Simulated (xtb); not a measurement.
C₅H₁₁N₂, charge -1, singlet, from a rough starting geometry (a state made from the parent by changing its charge); xtb with GFN2-xTB.

Here is a job for xtb.
```
$ xtb mol.xyz --gfn 2 --chrg -1 --opt vtight --json

# file mol.xyz
18

C      2.61135343     0.55782222     0.06256560
C      1.11500528     0.73165485    -0.16193642
N      0.50370398     1.59544118    -0.78327101
N      0.48431687    -0.44321754     0.59788572
C     -0.92251095    -0.62819134     0.41229437
C     -1.71817238     0.62638567     0.81482147
C     -1.23121185    -0.90872471    -1.08458800
H      2.84383738     0.39969697     1.11963451
H      3.06852456    -0.37290042    -0.46945009
H      3.20411562     1.36533885    -0.27742582
H      0.99404036    -1.25485594     0.35382714
H     -1.25871814    -1.52190904     1.03638142
H     -1.30994377     1.48567548     0.25258104
H     -1.46162465     0.77728558     1.84169465
H     -2.76860775     0.50073454     0.61965016
H     -2.31506299    -1.06505206    -1.21722203
H     -0.97344318    -0.04327523    -1.68326976
H     -0.80644600    -1.79310001    -1.43104687
```

What the program printed (banner, timings and long lists left out):

```
   ID    Z sym.   atoms
    1    6 C      1, 2, 5-7
    2    7 N      3, 4
    3    1 H      8-18

           -------------------------------------------------
          |                Calculation Setup                |
           -------------------------------------------------

           -------------------------------------------------
          |                 G F N 2 - x T B                 |
           -------------------------------------------------

          ...................................................
          :                      SETUP                      :
          :.................................................:
          :  # basis functions                  39          :
          :  # atomic orbitals                  39          :
          :  # shells                           25          :
          :  # electrons                        42          :
          :  max. iterations                   250          :
          :  Hamiltonian                  GFN2-xTB          :
          :  restarted?                      false          :
          :  GBSA solvation                  false          :
          :  PC potential                    false          :
          :  electronic temp.          300.0000000     K    :
          :  accuracy                    1.0000000          :
          :  -> integral cutoff          0.2500000E+02      :
          :  -> integral neglect         0.1000000E-07      :
          :  -> SCF convergence          0.1000000E-05 Eh   :
          :  -> wf. convergence          0.1000000E-03 e    :
          :  Broyden damping             0.4000000          :
          :  net charge                         -1          :
          :  unpaired electrons                  0          :
          ...................................................

 iter      E             dE          RMSdq      gap      omega  full diag
   1    -22.5000281 -0.225000E+02  0.320E+00    3.60       0.0  T
   2    -22.5648962 -0.648681E-01  0.181E+00    3.34       1.0  T
   3    -22.5658098 -0.913591E-03  0.993E-01    3.34       1.0  T
   4    -22.5647747  0.103506E-02  0.485E-01    2.99       1.0  T
   5    -22.5678195 -0.304473E-02  0.122E-01    3.10       1.0  T
   6    -22.5678787 -0.591889E-04  0.554E-02    3.09       1.0  T
   7    -22.5678834 -0.471376E-05  0.822E-03    3.10       2.9  T
   8    -22.5678837 -0.341612E-06  0.336E-03    3.10       7.0  T
   9    -22.5678837 -0.223891E-07  0.837E-04    3.10      28.2  T
  10    -22.5678837 -0.526370E-09  0.173E-04    3.10     135.9  T

   *** convergence criteria satisfied after 10 iterations ***

         :::::::::::::::::::::::::::::::::::::::::::::::::::::
         ::                     SUMMARY                     ::
         :::::::::::::::::::::::::::::::::::::::::::::::::::::
         :: total energy             -22.260553078595 Eh    ::
         :: gradient norm              0.111408433556 Eh/a0 ::
         :: HOMO-LUMO gap              3.100702680088 eV    ::
         ::.................................................::
         :: SCC energy               -22.567846756278 Eh    ::
         :: -> isotropic ES            0.168330902052 Eh    ::
         :: -> anisotropic ES          0.015691094479 Eh    ::
         :: -> anisotropic XC          0.021217794364 Eh    ::
         :: -> dispersion             -0.013243222942 Eh    ::
         :: repulsion energy           0.307293677683 Eh    ::
         :: add. restraining           0.000000000000 Eh    ::
         :: total charge              -1.000000000000 e     ::
         :::::::::::::::::::::::::::::::::::::::::::::::::::::

      -----------------------------------------------------------
     |                   =====================                   |
     |                        A N C O P T                        |
     |                   =====================                   |
     |               Approximate Normal Coordinate               |
[...]
 * total energy  :   -22.2733084 Eh     change       -0.3877846E-05 Eh
 * total energy  :   -22.2733122 Eh     change       -0.3851241E-05 Eh
 * total energy  :   -22.2733141 Eh     change       -0.1899891E-05 Eh
 * total energy  :   -22.2733159 Eh     change       -0.1736854E-05 Eh
 * total energy  :   -22.2733182 Eh     change       -0.2369405E-05 Eh
 * total energy  :   -22.2733209 Eh     change       -0.2650657E-05 Eh
 * total energy  :   -22.2733233 Eh     change       -0.2374391E-05 Eh
 * total energy  :   -22.2733247 Eh     change       -0.1414844E-05 Eh
 * total energy  :   -22.2733256 Eh     change       -0.9168981E-06 Eh
 * total energy  :   -22.2733261 Eh     change       -0.5237682E-06 Eh
 * total energy  :   -22.2733264 Eh     change       -0.2388109E-06 Eh
 * total energy  :   -22.2733264 Eh     change       -0.6921803E-07 Eh
   *** GEOMETRY OPTIMIZATION CONVERGED AFTER 18 ITERATIONS ***
         :: total energy             -22.273326422799 Eh    ::
[...]
      -------------------------------------------------------------
                  HL-Gap            0.1287951 Eh            3.5047 eV
             Fermi-level            0.0032865 Eh            0.0894 eV

     #   Z          covCN         q      C6AA      α(0)
     1   6 C        3.748    -0.099    22.457     6.759
     2   6 C        2.781     0.138    24.976     8.186
     3   7 N        0.912    -0.654    38.467     8.969
     4   7 N        2.675    -0.354    29.107     8.013
     5   6 C        3.779     0.089    19.121     6.230
     6   6 C        3.757    -0.109    22.642     6.784
     7   6 C        3.752    -0.098    22.431     6.754
     8   1 H        0.924    -0.023     3.493     2.923
     9   1 H        0.924    -0.036     3.757     3.031
    10   1 H        0.925    -0.015     3.330     2.854
    11   1 H        0.860     0.077     2.027     2.230
    12   1 H        0.921    -0.046     4.003     3.129
    13   1 H        0.924     0.091     1.868     2.137
    14   1 H        0.925     0.008     2.920     2.672
    15   1 H        0.924    -0.010     3.246     2.818
    16   1 H        0.924    -0.010     3.230     2.811
    17   1 H        0.925     0.057     2.231     2.336
    18   1 H        0.924    -0.007     3.178     2.788

 Mol. C6AA /au·bohr⁶  :       2929.100786
 Mol. C8AA /au·bohr⁸  :      61069.914112
 Mol. α(0) /au        :         81.422527

Wiberg/Mayer (AO) data.
largest (>0.10) Wiberg bond orders for each atom

 ---------------------------------------------------------------------------
     #   Z sym  total        # sym  WBO       # sym  WBO       # sym  WBO
 ---------------------------------------------------------------------------
     1   6 C    3.963 --    10 H    0.989     8 H    0.985     9 H    0.982
                             2 C    0.900
     2   6 C    3.936 --     3 N    2.207     1 C    0.900     4 N    0.806
     3   7 N    2.544 --     2 C    2.207     4 N    0.159
     4   7 N    3.048 --     5 C    1.032    11 H    0.966     2 C    0.806
                             3 N    0.159
     5   6 C    3.992 --     4 N    1.032     6 C    1.004     7 C    0.984
                            12 H    0.960
     6   6 C    3.987 --     5 C    1.004    14 H    0.989    15 H    0.988
                            13 H    0.954
     7   6 C    3.993 --    18 H    0.989    16 H    0.988     5 C    0.984
                            17 H    0.981
     8   1 H    0.999 --     1 C    0.985
     9   1 H    0.999 --     1 C    0.982
    10   1 H    1.000 --     1 C    0.989
    11   1 H    0.994 --     4 N    0.966
    12   1 H    0.998 --     5 C    0.960
    13   1 H    0.992 --     6 C    0.954
    14   1 H    1.000 --     6 C    0.989
    15   1 H    1.000 --     6 C    0.988
    16   1 H    1.000 --     7 C    0.988
    17   1 H    0.997 --     7 C    0.981
    18   1 H    1.000 --     7 C    0.989
 ---------------------------------------------------------------------------

Topologies differ in total number of bonds
Writing topology from bond orders to xtbtopo.mol

molecular dipole:
                 x           y           z       tot (Debye)
 q only:       -1.159      -1.542       0.408
   full:       -0.843      -2.272       0.448       6.265
molecular quadrupole (traceless):
                xx          xy          yy          xz          yz          zz
 q only:       -2.174      -4.916      -2.163       1.143       3.826       4.337
  q+dip:        1.114      -4.950      -3.962       1.024       4.785       2.848
   full:        1.103      -4.886      -4.170       0.934       5.616       3.068

optimized geometry written to: xtbopt.xyz

           -------------------------------------------------
          | TOTAL ENERGY              -22.273326422799 Eh   |
          | GRADIENT NORM               0.000044144176 Eh/α |
          | HOMO-LUMO GAP               3.504692519826 eV   |
           -------------------------------------------------

normal termination of xtb
```
